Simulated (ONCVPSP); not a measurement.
## Logarithmic derivatives: Pu, ONCV

| Item | Value |
| --- | --- |
| Element | plutonium (Pu) |
| Generator | ONCVPSP 4.0.1 |
| Type | optimised norm-conserving Vanderbilt (ONCV) |
| Functional | PBE |
| Relativity | scalar-relativistic |
| Frozen core | [Xe] 4f14 5d10 |
| Valence charge | 16 |
| Reference configuration | 5f6 6s2 6p6 7s2 |
| Partial waves | 6s+7s: rc 2.45 bohr, ncon 4, nbas 8, qcut 5.9 1/bohr, 2 projectors; 6p: rc 2.15 bohr, ncon 4, nbas 8, qcut 6.6 1/bohr, 2 projectors, debl 1.1 Ha; d scattering state at 0.15 Ha: rc 2.10 bohr, ncon 3, nbas 6, qcut 5.5 1/bohr, 2 projectors, debl 2.5 Ha; 5f: rc 1.75 bohr, ncon 4, nbas 9, qcut 8.3 1/bohr, 1 projector |
| Local potential | polynomial inside 1.20 bohr (lpopt 4, dvloc0 1 Ha) |
| Core correction | Teter function, fcfact 3.5, rcfact 1.2 |

In the d channel the program set the typed energies aside and used 0.050, 2.550 Ha.

The phase is arctan(r·R′/R) of the radial function R(r), unwrapped; energies in Ha, scanned from -3 to 5 Ha. A pole is an energy at which the radial function vanishes at the test radius. The pseudo phase is shifted by a multiple of π to meet the all-electron one at the reference energy, and phase errors are pseudo minus all-electron; the curves can meet again beyond the range given. Levels narrower than the energy grid can be missing from the lists of poles. Where the grid stepped over a known ghost or core level, its pole and its step of π were put in at the level’s energy.

| channel | radius (bohr) | reference energy (Ha) | poles, all-electron | poles, pseudo | unbroken range about the reference energy with phases within 0.05 rad | phase error 1 Ha above the reference energy (rad) |
| --- | --- | --- | --- | --- | --- | --- |
| s | 2.48 | -0.14 | -1.67, 2.74 | -1.67, -0.45, 2.73 | -0.5 to 4.6 | +0.001 |
| p | 2.19 | -0.82 | -0.04 | -0.04, 3.83 | below 2.2 | +0.000 |
| d | 2.14 | 0.05 | 2.01 | 2.01 | below 4.0 | -0.001 |
| f | 1.77 | -0.07 | 0.56 | 0.58 | below 1.7 | +0.014 |

Note: ghosts flagged at negative energy: s at -12.3 eV; GHOST(+) flagged for p at 105.2 eV. A true bound ghost makes a file unfit for plane-wave use.

Phases in the f channel:

| E (Ha) | all-electron | pseudo |
| --- | --- | --- |
| -2.98 | 1.273 | 1.275 |
| -2.76 | 1.257 | 1.259 |
| -2.54 | 1.238 | 1.240 |
| -2.32 | 1.215 | 1.218 |
| -2.10 | 1.187 | 1.190 |
| -1.88 | 1.151 | 1.155 |
| -1.66 | 1.105 | 1.110 |
| -1.44 | 1.040 | 1.047 |
| -1.22 | 0.945 | 0.954 |
| -1.00 | 0.790 | 0.802 |
| -0.78 | 0.510 | 0.525 |
| -0.56 | -0.013 | 0.003 |
| -0.34 | -0.669 | -0.664 |
| -0.12 | -1.102 | -1.101 |
| 0.10 | -1.333 | -1.332 |
| 0.32 | -1.471 | -1.468 |
| 0.54 | -1.564 | -1.558 |
| 0.76 | -1.636 | -1.626 |
| 0.98 | -1.698 | -1.682 |
| 1.20 | -1.755 | -1.732 |
| 1.42 | -1.814 | -1.781 |
| 1.64 | -1.879 | -1.832 |
| 1.86 | -1.956 | -1.887 |
| 2.08 | -2.054 | -1.951 |
| 2.30 | -2.189 | -2.030 |
| 2.52 | -2.385 | -2.130 |
| 2.74 | -2.678 | -2.265 |
| 2.96 | -3.078 | -2.452 |
| 3.18 | -3.502 | -2.713 |
| 3.40 | -3.833 | -3.048 |
| 3.62 | -4.056 | -3.406 |
| 3.84 | -4.204 | -3.711 |
| 4.06 | -4.307 | -3.936 |
| 4.28 | -4.381 | -4.095 |
| 4.50 | -4.437 | -4.209 |
| 4.72 | -4.481 | -4.293 |
| 4.94 | -4.517 | -4.357 |

The phases are scanned on a grid, which can step over a narrow ghost, so a range of agreement may be shorter than given.

The ONCVPSP run behind this took 5.8 s of wall time on one thread (processor not recorded).
